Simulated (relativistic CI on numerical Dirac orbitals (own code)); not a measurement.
**Line list: Forbidden lines, No²¹⁺**

Computed by Dirac-Coulomb-Breit CI, KLI orbitals optimised for each configuration, QED by a radiative potential, unscaled Slater integrals (own radial code, finite nucleus).

CI space (outside the closed core [Xe] 4f14): 5d¹⁰5f6s², 5d¹⁰5f²6s, 5d¹⁰5f6s6p, 5d¹⁰6s²6p, 5d¹⁰6s6p², 5d¹⁰5f6s6d, 5d¹⁰6s²5g, 5d⁹5f²6s², 5d¹⁰6s²6d, 5d¹⁰5f²6d, 5d¹⁰5f6s6f, 5d¹⁰5f³, 5d⁹5f⁴, 5d¹⁰6s6p6d, 5d¹⁰6p²6d, 5d¹⁰6p6d². Double excitations out of closed p, d and f shells are left out; levels of such configurations are missing from the list, as are those of other unlisted configurations, and high levels can miss mixing partners.

| λ vac (nm) | Lower | Upper | Type | A (s⁻¹) | log gf |
| --- | --- | --- | --- | --- | --- |
| 21.191 | 5d¹⁰5f²6s ⁴H11/2 [7] | 5d¹⁰5f6s6p ⁴G11/2 [84] | E2 | 3.45e+04 | -5.56 |
| 22.040 | 5d¹⁰5f²6s ⁴H13/2 [13] | 5d¹⁰5f6s6p ⁴G11/2 [84] | E2 | 1.89e+05 | -4.78 |
| 23.238 | 5d¹⁰5f²6s ⁴H13/2 [13] | 5d¹⁰5f6s6p ⁴G9/2 [82] | E2 | 1.86e+05 | -4.82 |
| 23.590 | 5d¹⁰5f²6s ²I13/2 [21] | 5d¹⁰5f6s6p ⁴G11/2 [84] | E2 | 2.61e+04 | -5.58 |
| 23.785 | 5d¹⁰5f²6s ⁴P3/2 [17] | 5d¹⁰5f6s6p ⁴D1/2 [83] | E2 | 1.38e+05 | -5.63 |
| 31.406 | 5d¹⁰5f6s6p ⁴D7/2 [43] | 5d¹⁰5f6s6p ⁴G11/2 [84] | E2 | 6.17e+04 | -4.96 |
| 32.180 | 5d¹⁰5f6s6p ⁴G7/2 [35] | 5d¹⁰5f6s6p ⁴G9/2 [82] | M1 | 2.04e+05 | -4.50 |
| 32.550 | 5d¹⁰5f6s6p ⁴F3/2 [39] | 5d¹⁰5f6s6p ⁴D1/2 [83] | M1 | 2.46e+05 | -5.11 |
| 33.556 | 5d¹⁰5f6s6p ⁴G9/2 [55] | 5d¹⁰5f6s6p ⁴G11/2 [84] | E2 | 2.85e+04 | -5.24 |
| 33.556 | 5d¹⁰5f6s6p ⁴G9/2 [55] | 5d¹⁰5f6s6p ⁴G11/2 [84] | M1 | 2.46e+05 | -4.30 |
| 65.442 | 5d¹⁰5f6s² ²F°5/2 [1] | 5d¹⁰6s²6p ²P°1/2 [15] | E2 | 2.28e+03 | -6.53 |
| 130.80 | 5d¹⁰5f²6s ⁴H9/2 [4] | 5d¹⁰5f²6s ²I11/2 [24] | M1 | 3.54e+01 | -6.96 |
| 188.16 | 5d¹⁰5f²6s ⁴H11/2 [7] | 5d¹⁰5f²6s ²I11/2 [24] | M1 | 4.46e+01 | -6.55 |
| 204.49 | 5d¹⁰5f²6s ⁴H9/2 [8] | 5d¹⁰5f²6s ²I11/2 [24] | M1 | 3.33e+02 | -5.60 |
| 208.36 | 5d¹⁰5f²6s ⁴H11/2 [7] | 5d¹⁰5f²6s ²I13/2 [21] | M1 | 3.88e+02 | -5.45 |
| 215.96 | 5d¹⁰5f³ ⁴I°15/2 [40] | 5d¹⁰5f³ ²L°17/2 [65] | M1 | 1.86e+02 | -5.63 |
| 249.94 | 5d¹⁰5f²6s ²H9/2 [10] | 5d¹⁰5f²6s ²I11/2 [24] | M1 | 2.83e+02 | -5.50 |
| 250.94 | 5d¹⁰5f³ ⁴I°11/2 [30] | 5d¹⁰5f³ ²K°13/2 [44] | M1 | 7.49e+02 | -5.00 |
| 252.99 | 5d¹⁰5f³ ²K°13/2 [44] | 5d¹⁰5f³ ²K°15/2 [66] | M1 | 6.52e+02 | -5.00 |
| 290.80 | 5d¹⁰5f³ ⁴I°13/2 [34] | 5d¹⁰5f³ ²L°15/2 [52] | M1 | 2.91e+02 | -5.23 |
| 321.62 | 5d¹⁰5f6s² ²F°5/2 [1] | 5d¹⁰5f6s² ²F°7/2 [2] | M1 | 3.47e+02 | -5.37 |
| 335.45 | 5d¹⁰5f²6s ⁴H13/2 [13] | 5d¹⁰5f²6s ²I13/2 [21] | M1 | 1.07e+02 | -5.60 |
| 355.91 | 5d¹⁰5f²6s ⁴H9/2 [8] | 5d¹⁰5f²6s ²H11/2 [18] | M1 | 5.32e+01 | -5.92 |
| 411.47 | 5d¹⁰5f³ ⁴I°9/2 [27] | 5d¹⁰5f³ ⁴I°11/2 [30] | M1 | 4.90e+02 | -4.83 |
| 418.48 | 5d¹⁰5f³ ²L°15/2 [52] | 5d¹⁰5f³ ²L°17/2 [65] | M1 | 9.30e+01 | -5.36 |
| 429.14 | 5d¹⁰5f²6s ⁴H9/2 [4] | 5d¹⁰5f²6s ⁴H11/2 [7] | M1 | 4.05e+02 | -4.87 |
| 446.24 | 5d¹⁰5f³ ⁴I°15/2 [40] | 5d¹⁰5f³ ²L°15/2 [52] | M1 | 1.67e+02 | -5.10 |
| 480.63 | 5d¹⁰5f²6s ²H11/2 [18] | 5d¹⁰5f²6s ²I11/2 [24] | M1 | 6.23e+01 | -5.59 |
| 520.74 | 5d¹⁰5f²6s ²H9/2 [10] | 5d¹⁰5f²6s ²H11/2 [18] | M1 | 3.63e+01 | -5.75 |
| 549.94 | 5d¹⁰5f²6s ⁴H11/2 [7] | 5d¹⁰5f²6s ⁴H13/2 [13] | M1 | 1.50e+02 | -5.02 |

Terms are leading LS components. Brackets give the number of a level in order of energy, since labels repeat. The list gives strong lines, with weight on those to low levels, among the lowest 200 of 1481 levels, so that lines to higher ones, which can be the strongest, are missing. Levels whose partners in the same complex of configurations lie outside the list can be far off, and so can their lines. Rates are taken at the computed energies, electric ones in the length gauge.

At this charge transitions that keep the count of f electrons are usually good to a few per cent. Terms inside the open d or f shell come out 10 to 20 % too wide with unscaled integrals. Levels that differ in their count of f electrons can be misplaced by several ten thousand cm⁻¹, since the correlation energy of f electrons is missing or only estimated; rates across such gaps can be off by orders of magnitude.

LS names give the leading component of a level, which can be under half, so a name can repeat, a term be missing and a line seem to break the LS rules.

Timing: the run behind this took 2.8 s (wall time) on one thread of Intel Xeon Platinum 8375C (Ice Lake). The host was shared with other jobs, which can slow a run.
